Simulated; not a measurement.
A set of 12 reactions (substitution), with CCSD(T)/CBS values in kJ/mol:

```csv
reaction,ΔE
`OC/C(F)=C/Cl` + `[GeH3][TeH]` → `OC[Te][GeH3]` + `F/C=C/Cl`,19.8
`C[O][GeH]([F])[S]C` + `OC(S)S` → `CSC(O)S` + `C[O][GeH]([F])[SH]`,-7.3
`ClC1=N[SiH2]1` + H–F → `FC1=N[SiH2]1` + HCl,17.3
`C#CC#C` + `NCS` → `C#CSCN` + `C#C`,11.6
`C[S][Sn][SH]` + `OC1(F)C=C1` → `COC1(F)C=C1` + `[SH][Sn][SH]`,32.6
`ClCI` + HCl → `ClCCl` + HI,19.6
`COCCOC` + `O=CO` → `COCOC=O` + `COC`,28.3
`CCBCC` + `C[N]=[Mo](=[O])([OH])[F]` → `C[N]=[Mo](=[O])([F])[O]C` + `CBCC`,34.5
`BC(=C)O` + `FCS` → `C=C(O)SCF` + BH₃,58.7
`NC(S)CS` + `N[SiH3]` → `NC(S)N[SiH3]` + CH₃SH,15.1
`C/N=[C](\C)[GaH2]` + HCl → `C/N=C(/C)Cl` + `[GaH3]`,4.3
`C=CC1=C[SiH2]1` + `N=C[SeH]` → `C=C[Se]C=N` + `C1=C[SiH2]1`,32.0
```

Computed with an electronic-structure code on PBE0-D4/def2-TZVP structures; ΔE is electronic, products minus reactants. CBS: MP2 limit from def2 TZ/QZ plus the TZ coupled-cluster correction, frozen cores. This one scheme is used for every species. Double bonds are as drawn, so ΔE can hold a change between cis and trans. DFT in def2-TZVPP. B3LYP here is the variant with VWN-RPA as its local correlation; programs differ in this. def2 core potentials past Kr. For Ga, Ge, I, Mo, Se, Sn, Te outer-core shells are correlated without core-valence functions, which leaves a few kJ/mol of doubt a bond. Scalar relativity is left out up to krypton. One conformer a species, not always the lowest.

**Question.** Give the mean, mean absolute and largest difference (level minus CCSD(T)/CBS, kJ/mol) for: r2SCAN-D4, PBE0-D4, B3LYP-D4, ωB97X-V, B2PLYP, PBE, PBE0, B3LYP, HF/def2-TZVPP, MP2/def2-TZVPP, MP2/def2-QZVPP, SCS-MP2/def2-QZVPP, HF/CBS(def2), CCSD/CBS(def2). (Best estimate.)

**Answer.** The calculation gave: 
| level | mean | mean absolute | largest |
| --- | --- | --- | --- |
| r2SCAN-D4 | -3.7 | 5.8 | -19.8 |
| PBE0-D4 | -1.7 | 4.3 | -13.8 |
| B3LYP-D4 | -3.3 | 5.5 | -12.4 |
| ωB97X-V | -4.5 | 6.3 | -15.8 |
| B2PLYP | -2.7 | 5.3 | -12.3 |
| PBE | -2.8 | 6.1 | -20.3 |
| PBE0 | -1.8 | 5.8 | -16.1 |
| B3LYP | -3.4 | 8.5 | -16.3 |
| HF/def2-TZVPP | -4.4 | 11.5 | -25.6 |
| MP2/def2-TZVPP | -0.2 | 2.2 | -6.5 |
| MP2/def2-QZVPP | 0.7 | 3.1 | 8.0 |
| SCS-MP2/def2-QZVPP | -0.8 | 1.4 | -4.7 |
| HF/CBS(def2) | -4.4 | 11.7 | -25.7 |
| CCSD/CBS(def2) | 0.3 | 1.7 | -3.7 |

The largest T1 diagnostic in the set is 0.022, for `C[N]=[Mo](=[O])([OH])[F]` (customary mark 0.02).

CCSD(T)/CBS is a level of theory with its own doubt, and the functionals carry their triple-zeta basis error, so these figures describe this set and don't rank the functionals.

Wall times of runs on species here (2 to 16 atoms): PBE0-D4/def2-TZVPP single point (46 runs), 0.15 to 15 s each on 2 to 8 threads, plus one NVIDIA H100 GPU for 4 of the runs; wB97X-V/def2-TZVPP single point (46 runs), 0.4 to 32 s each on 2 to 8 threads, plus one NVIDIA H100 GPU for 4 of the runs; MP2/def2-QZVPP single point (33 runs), 4.9 s to 1.7 min each on 2 to 8 threads, plus one NVIDIA H100 GPU for 5 of the runs; PBE0-D4/def2-TZVP vibrational analysis (35 runs), 1.2 s to 6.5 min each on 2 to 8 threads, plus one NVIDIA H100 GPU for 2 of the runs. They ran on various AMD EPYC, Arm Neoverse and Intel Xeon processors (where recorded). Some hosts and some GPUs were shared, so the times are rough. The program was a development build.
